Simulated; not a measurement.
Ds, configuration [Rn] 5f14 6d9 7s1 (a chosen configuration; the ground configuration is not known). Calculated with a radial shooting solver on a logarithmic mesh with Libxc functionals: scalar-relativistic Kohn-Sham, Wu-Cohen GGA, spin-polarised, spherical densities, finite nucleus; open shells are filled with parallel spins first (spin-orbit coupling, left out, can overturn this in heavy ions); Fermi nuclear charge, rms radius 6.05 fm (estimated from 0.836 A^(1/3) + 0.57 fm).

Radial electron density D(r) = 4 pi r^2 rho(r):

| r (bohr) | D(r) (e/bohr) | spin D(r) |
|---|---|---|
| 0.0008552 | 51.96 | 0.00178 |
| 0.001004 | 61.10 | 0.00206 |
| 0.001168 | 70.82 | 0.00235 |
| 0.001371 | 82.12 | 0.00267 |
| 0.001596 | 93.77 | 0.00298 |
| 0.001873 | 106.8 | 0.00328 |
| 0.00218 | 119.5 | 0.00353 |
| 0.002559 | 132.9 | 0.00373 |
| 0.002979 | 144.9 | 0.00382 |
| 0.003496 | 156.1 | 0.00376 |
| 0.004102 | 164.9 | 0.00352 |
| 0.004776 | 170.3 | 0.00309 |
| 0.005604 | 172.1 | 0.00243 |
| 0.006524 | 170.0 | 0.00165 |
| 0.007656 | 164.2 | 0.000762 |
| 0.008913 | 156.6 | 0.0000252 |
| 0.01046 | 148.9 | -0.000397 |
| 0.01218 | 144.7 | -0.000208 |
| 0.01429 | 146.8 | 0.000838 |
| 0.01664 | 157.1 | 0.00270 |
| 0.01952 | 176.1 | 0.00538 |
| 0.02273 | 198.4 | 0.00814 |
| 0.02667 | 219.2 | 0.0107 |
| 0.0313 | 229.1 | 0.0127 |
| 0.03644 | 224.0 | 0.0146 |
| 0.04276 | 206.2 | 0.0184 |
| 0.04978 | 187.9 | 0.0253 |
| 0.05841 | 181.4 | 0.0353 |
| 0.068 | 193.6 | 0.0426 |
| 0.0798 | 216.5 | 0.0399 |
| 0.0929 | 227.9 | 0.0237 |
| 0.109 | 213.4 | 0.00168 |
| 0.1269 | 181.4 | -0.00341 |
| 0.1489 | 156.0 | 0.0221 |
| 0.1748 | 158.1 | 0.0616 |
| 0.2035 | 173.5 | 0.0734 |
| 0.2388 | 171.5 | 0.0436 |
| 0.278 | 140.2 | 0.0138 |
| 0.3262 | 97.03 | 0.0335 |
| 0.3798 | 73.15 | 0.0914 |
| 0.4457 | 70.30 | 0.128 |
| 0.5188 | 72.06 | 0.110 |
| 0.6088 | 64.66 | 0.0763 |
| 0.7088 | 50.67 | 0.0804 |
| 0.8318 | 36.69 | 0.133 |
| 0.9683 | 27.40 | 0.230 |
| 1.136 | 20.64 | 0.402 |
| 1.333 | 15.26 | 0.640 |
| 1.552 | 11.00 | 0.861 |
| 1.822 | 7.485 | 0.990 |
| 2.121 | 5.023 | 0.959 |
| 2.489 | 3.148 | 0.784 |
| 2.897 | 1.878 | 0.552 |
| 3.4 | 0.9744 | 0.319 |
| 3.958 | 0.4570 | 0.156 |
| 4.645 | 0.1778 | 0.0593 |
| 5.407 | 0.06248 | 0.0196 |
| 6.346 | 0.01710 | 0.00470 |
| 7.387 | 0.003998 | 0.000869 |
| 8.669 | 0.0006669 | 0.0000889 |

D(r) has 5 maxima, at r = 0.00556, 0.0321, 0.0929, 0.219, 0.507 bohr, and minima at 0.0127, 0.0570, 0.159, 0.421 bohr, inside which lie 1.78, 10.56, 30.27, 62.91 electrons.

The calculation behind this took 0.4 s of wall time on one thread (processor not recorded).
